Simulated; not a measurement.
Results of a calculation; reference values are marked as such.
All-electron atom: the dubnium ion Db6+ in [Rn] 5f13.

Level of theory: Dirac Kohn-Sham, exchange-only LDA, spin-unpolarised, spherical densities, finite nucleus; open shells fill j = l - 1/2 first; Fermi nuclear charge, rms radius 5.96 fm (estimated from 0.836 A^(1/3) + 0.57 fm) (a radial shooting solver on a logarithmic mesh with Libxc functionals).

Energy parts (eV):
total: -1079781.07
kinetic: 1443922.53
electron-nucleus: -2893991.25
Hartree: 386181.02
exchange: -15893.37

Orbitals (lengths in bohr, moments of r in powers of bohr; <r^-3> diverges for s and p1/2; r(max) is where P^2 peaks):
| orbital | occ. | eigenvalue (eV) | r(max) | <r^2> | <1/r> | <r^-3> |
|---|---|---|---|---|---|---|
| 1s1/2 | 2 | -161033.4 | 0.006225 | 0.0001761 | 159.0 | - |
| 2s1/2 | 2 | -31788.21 | 0.03913 | 0.002531 | 41.64 | - |
| 2p1/2 | 2 | -30876.80 | 0.02655 | 0.001675 | 41.88 | - |
| 2p3/2 | 4 | -23313.64 | 0.03735 | 0.002826 | 26.61 | 57740 |
| 3s1/2 | 2 | -8405.507 | 0.1116 | 0.01654 | 14.84 | - |
| 3p1/2 | 2 | -7969.757 | 0.1022 | 0.01458 | 14.81 | - |
| 3p3/2 | 4 | -6168.533 | 0.1233 | 0.02057 | 10.74 | 15200 |
| 3d3/2 | 4 | -5481.757 | 0.09368 | 0.01517 | 10.65 | 2742 |
| 3d5/2 | 6 | -5149.953 | 0.09903 | 0.01671 | 9.960 | 1928 |
| 4s1/2 | 2 | -2356.579 | 0.2472 | 0.07488 | 6.355 | - |
| 4p1/2 | 2 | -2148.841 | 0.2417 | 0.07323 | 6.263 | - |
| 4p3/2 | 4 | -1649.035 | 0.2811 | 0.09817 | 4.869 | 4308 |
| 4d3/2 | 4 | -1322.140 | 0.2672 | 0.09440 | 4.702 | 751.1 |
| 4d5/2 | 6 | -1236.268 | 0.2778 | 0.1018 | 4.457 | 510.6 |
| 4f5/2 | 6 | -805.3523 | 0.2293 | 0.08963 | 4.233 | 135.6 |
| 4f7/2 | 8 | -780.8189 | 0.2338 | 0.09294 | 4.141 | 124.3 |
| 5s1/2 | 2 | -620.8762 | 0.4973 | 0.2977 | 2.918 | - |
| 5p1/2 | 2 | -531.7083 | 0.5045 | 0.3130 | 2.811 | - |
| 5p3/2 | 4 | -395.5174 | 0.5812 | 0.4194 | 2.269 | 1166 |
| 5d3/2 | 4 | -265.0125 | 0.6082 | 0.4912 | 2.056 | 178.4 |
| 5d5/2 | 6 | -245.0966 | 0.6313 | 0.5323 | 1.955 | 118.6 |
| 6s1/2 | 2 | -153.6099 | 1.017 | 1.331 | 1.254 | - |
| 6p1/2 | 2 | -124.3052 | 1.082 | 1.560 | 1.145 | - |
| 6p3/2 | 4 | -98.9465 | 1.275 | 2.167 | 0.9310 | 208.8 |
| 5f5/2 | 6 | -96.7919 | 0.7119 | 0.8696 | 1.521 | 20.28 |
| 5f7/2 | 7 | -93.2734 | 0.7264 | 0.9137 | 1.481 | 18.16 |

The highest occupied level is 5f7/2 at -93.273 eV. Summed over all electrons, <r^2> = 37.41 bohr^2, which gives a Langevin (diamagnetic) susceptibility term of -29.6 x 10^-6 cm^3/mol. For comparison, the ionisation energy in NIST's Atomic Spectra Database is 99 eV (theoretical). In exact Kohn-Sham theory the highest level is minus the ionisation energy, but local and semilocal functionals leave it too shallow, through self-interaction and a potential that decays too fast; potentials with the right tail come closer. The electron density at the nucleus is 1.869e+07 e/bohr^3.

Beside tabulated values, note that spin-unpolarised runs miss the spin-polarisation part of the exchange energy of open shells.

The run behind this needed 0.19 s on one thread (processor not recorded).
